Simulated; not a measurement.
`C[B](C)[ZnH]` + CH₃NH₂ → `C[NH][ZnH]` + `CBC`  (cleavage of the Zn–B bond)

Isolated molecules relaxed with PBE0-D4/def2-TZVP; ΔE leaves out vibrations. CBS: MP2 limit from def2 TZ/QZ plus the TZ coupled-cluster correction, frozen cores. Scalar relativity is left out up to krypton.

```csv
species,CCSD(T)/CBS(def2) energy (Eh)
`C[B](C)[ZnH]`,-1883.46486
CH₃NH₂,-95.75281
`C[NH][ZnH]`,-1874.12279
`CBC`,-105.11307
```

(1) Work out ΔE.

(2) What do rigid-rotor, harmonic-oscillator terms from PBE0-D4/def2-TZVP frequencies (298.15 K, 1 bar) make of the CCSD(T)/CBS value? (An estimate is asked.)

Largest T1 diagnostic among the species: 0.015.

## Answers

(1) ΔE = (-1874.12279) + (-105.11307) − (-1883.46486) − (-95.75281) = -0.01819 Eh = -47.8 kJ/mol.

(2) The calculation gave: ΔZPE = -6.0 kJ/mol, ΔH = -54.1 kJ/mol, ΔS = -10 J/(mol·K), ΔG = -51.1 kJ/mol. Modes under 50 cm⁻¹ make the entropy rough.

From BLYP to BHLYP (50 % exact exchange), in def2-TZVPP and without D4, ΔE moves by −4.4 kJ/mol. Leaving LDA and LC-ωPBE aside and taking each functional with its dispersion term where it has one, the values, not all of them listed here, spread over 15.1 kJ/mol, from B2PLYP to revPBE-D4. LDA lies −6.2 kJ/mol from PBE without D4.

Wall-clock times of runs on species here (7 to 11 atoms): revPBE-D4/def2-TZVPP single point (4 runs), 0.85 to 2.7 s each; PBE0-D4/def2-TZVP vibrational analysis (4 runs), 25 s to 2.2 min each. They ran on 2 to 4 threads of Intel Xeon Platinum 8581C (where recorded). Some hosts were shared, and the program was a development build.
